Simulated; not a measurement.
The aim was a calculation of Cl2Sn, triplet, at a GFN2-xTB geometry (such geometries of metal compounds can be far from the true shape) (the spin is typed, not shown lowest) (all electrons, no relativity) with B3LYP/STO-3G.

Here is a job for the program.
Input:
```yaml
crystal:
  periodic: [false, false, false]
  atoms:
    - {symbol: Sn, position_ang: [0.00993257, -0.00944619, 0.58952790]}
    - {symbol: Cl, position_ang: [1.24741626, 1.57493270, -0.86320274]}
    - {symbol: Cl, position_ang: [-1.27662969, -1.54714980, -0.87070284]}
basis:
  gaussian:
    orbitals: STO-3G
hamiltonian:
  xc: b3lyp
magnetization: {spin_polarized: true, initial_magnetization: 4}
```

What the program printed (banner, timings and long lists left out):

```
Functional definition: B3LYP
546 factors; integrals over basis functions are off by at most 1.5e-5 eV
mean field evaluation 1: about -187090.4028 eV, gradient 2.5e0 eV
mean field evaluation 2: about -187090.4968 eV, gradient 8.5e-1 eV
mean field evaluation 4: about -187090.5132 eV, gradient 3.4e-2 eV
mean field evaluation 8: about -187090.5227 eV, gradient 5.3e-3 eV
mean field evaluation 16: about -187090.5227 eV, gradient 5.2e-5 eV
mean field evaluation 32: about -187090.4523 eV, gradient 6.6e-2 eV
mean field evaluation 64: about -187090.2680 eV, gradient 1.7e-1 eV
mean field evaluation 96: about -187090.2554 eV, gradient 5.8e-2 eV
mean field evaluation 128: about -187090.4811 eV, gradient 3.4e-1 eV
mean field -187090.52269239 eV, -6875.4498944345 hartree, gradient 3.0e-6 eV, S^2 6.000082; 17 other end points of the search recorded, 0 dependent functions left out
reference -187090.52285793 eV, -6875.4499005177 hartree; 44, 40 occupied and 1, 5 virtual orbitals, 546 factors
Total energy: -187090.52285793 eV, -6875.4499005177 hartree
```

Task: Diagnose this run.

Result: 4 unpaired electrons were typed, another state of the same parity. The run ends without an error, but with the wrong result: -6875.44990 Eh against -6875.70399 Eh for the correct input (159.4 kcal/mol). Signs: <S^2> 6.00 in place of 2.00. Mend: 2.
```diff
   xc: b3lyp
-magnetization: {spin_polarized: true, initial_magnetization: 4}
+magnetization: {spin_polarized: true, initial_magnetization: 2}
```
